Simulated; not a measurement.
Harmonic frequencies (cm⁻¹) at PBE0-D4/def2-TZVP from the program: 32, 71, 220, 325, 356, 491, 534, 639, 735, 843, 880, 937, 1940, 2192, 2199.

Each molecule was computed in one conformer, which needn't be the lowest.

**Question.** Which molecule is it?
A. `[BH2][GaH][F]`
B. `[F][Al]([SiH3])[Cl]`
C. `F[SiH2][AlH][Cl]`
D. `[F][AlH][SiH2]Cl`

**Answer.** C.

Wall times of runs on species here: PBE0-D4/def2-TZVP vibrational analysis (4 runs), 44 to 62 s each. They ran on 2 threads of Arm Neoverse V2 or Intel Xeon 6975P-C (where recorded). Some shared hosts; development build.
